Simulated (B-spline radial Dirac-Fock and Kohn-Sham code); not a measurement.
# Elastic scattering of 135 eV positrons by neutral einsteinium

Level of theory: relativistic (Dirac) partial waves in the static field of the Dirac-Fock atom, without polarisation or absorption potentials; a radial B-spline solver. Below a few hundred eV the neglected polarisation potential matters, most of all at small angles.

Input of the calculation (task.json; shells as n, l, electrons):

```json
{"items": [{
  "Z": 99,
  "q": 0,
  "cfg": [[1, 0, 2], [2, 0, 2], [2, 1, 6], [3, 0, 2], [3, 1, 6], [3, 2, 10], [4, 0, 2], [4, 1, 6], [4, 2, 10], [4, 3, 14], [5, 0, 2], [5, 1, 6], [5, 2, 10], [5, 3, 11], [6, 0, 2], [6, 1, 6], [7, 0, 2]],
  "A": 252,
  "rrms": 5.8505,
  "do": "elastic",
  "energies": [[135.0, 1]],
  "theta": [0, 1, 2, 3, 5, 7, 10, 15, 20, 25, 30, 40, 50, 60, 70, 80, 90, 100, 110, 120, 130, 140, 150, 160, 170, 180]
}]}
```

Run with: `python xray2_run.py task.json out`

| θ (°) | dσ/dΩ (a₀²/sr) |
| --- | --- |
| 0 | 140 |
| 1 | 139 |
| 2 | 134 |
| 3 | 128 |
| 5 | 109 |
| 7 | 87.5 |
| 10 | 57.2 |
| 15 | 25.3 |
| 20 | 11.8 |
| 25 | 6.39 |
| 30 | 3.87 |
| 40 | 1.81 |
| 50 | 1.07 |
| 60 | 0.728 |
| 70 | 0.528 |
| 80 | 0.404 |
| 90 | 0.322 |
| 100 | 0.267 |
| 110 | 0.228 |
| 120 | 0.200 |
| 130 | 0.179 |
| 140 | 0.164 |
| 150 | 0.154 |
| 160 | 0.147 |
| 170 | 0.143 |
| 180 | 0.142 |

The total elastic cross section is 25.4 a₀², the first transport cross section 4.46 a₀² and the second, weighted with (3/2) sin²θ, 7.49 a₀². The mean deflection is ⟨1 − cos θ⟩ = 0.176, and 5.2 % of the collisions scatter beyond 90°.

Phase shifts modulo π (rad) for κ = −1 to −5: -0.344, 0.818, -1.518, -0.989, -0.655.
